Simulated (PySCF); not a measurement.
Al₂Cl₄H₂O₂, neutral, multiplicity 1. Atoms are numbered in the order given.

```xyz
10

Al     0.0000     0.0000     1.4130
Al     0.0000     0.0000    -1.4130
O     -1.1859     0.0000     0.0000
H     -2.1490     0.0000     0.0000
Cl     0.0000     1.8075     2.4858
Cl     0.0000    -1.8075     2.4858
O      1.1859     0.0000     0.0000
H      2.1490     0.0000     0.0000
Cl     0.0000     1.8075    -2.4858
Cl     0.0000    -1.8075    -2.4858
```
Charge 0, spin multiplicity 1.

Geometry optimised at B3LYP-D3(BJ)/def2-SVP. The geometry has at least one imaginary mode, so it is a saddle point at that level. The isomer is the one that the SMILES or the coordinates give; other isomers of the formula were not compared. One conformer was computed; it need not be the lowest.

The numbers are results of PySCF with ωB97X/def2-TZVP, not measurements.

| Quantity | Result |
|---|---|
| total energy | -2477.90644 hartree |
| point group | D2h |
| highest occupied level | -11.53 eV |
| lowest empty level | 1.10 eV |
| orbital gap | 12.64 eV |
| dipole moment | 0.00 D |
| quadrupole, principal values (traceless, Buckingham form, about the centre of nuclear charge) | -18.07, -11.21, 29.28 D·Å |
